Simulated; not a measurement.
Several starts with the same atoms were relaxed. [ZnH2F]−. Multiplicity 1 throughout.

Level of theory: PBE-D3(BJ)/def2-TZVPD, restricted.

|  | start | first stationary point | final structure | point group | ΔE (kcal/mol) |
|---|---|---|---|---|---|
| A | pyramidal, angles summing to 284° | minimum | same bonds, trigonal planar | C2v | 0.0 |
| B | trigonal planar | minimum | same bonds, trigonal planar | C2v | 0.0 |
| C | T-shaped, trans H/H | minimum | same bonds, trigonal planar | C2v | 0.0 |
| D | T-shaped, trans F/H | minimum | same bonds, trigonal planar | C2v | 0.0 |

ΔE is the electronic energy of the final structure above the lowest one found. Bonds are judged by distance (1.2 times the sum of covalent radii, 1.32 for bridging hydrogen, 1.5 where pieces are held stiffly; atoms across a flat four-ring of two O, N, S or halogen bridges, and doubly bridged s-block atoms, are not joined). A few starts can't show that the lowest structure is among them.
